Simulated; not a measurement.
Coulomb parameter of the 5f shell of the einsteinium ion Es+ in the model configuration [Rn] 5f11 7s1, as a second difference U = [E(n + 0.5) + E(n - 0.5) - 2 E(n)] / (0.5)^2 with all orbitals relaxed. "Bare": the charge of the atom changes with n. "Screened": the 7s shell takes up the change at fixed total charge, which measures U(5f,5f) + U(7s,7s) - 2 U(5f,7s). Calculated with a radial shooting solver on a logarithmic mesh with Libxc functionals: Dirac Kohn-Sham, PBEsol, spin-unpolarised, spherical densities, point nucleus; open shells are shared between the two j in proportion to 2j + 1.

case               configuration  E - E(n) (eV)
start              [Rn] 5f11 7s1          0.000
bare +0.5        [Rn] 5f11.5 7s1         -4.048
bare -0.5        [Rn] 5f10.5 7s1          7.180
screened +0.5  [Rn] 5f11.5 7s0.5         -0.372
screened -0.5  [Rn] 5f10.5 7s1.5          1.311

U(bare) = 12.529 eV, U(screened by 7s) = 3.757 eV.

Cost: 5 timed runs behind this took 0.21 to 0.23 s of wall time each (median 0.22 s), on one thread (processor not recorded).
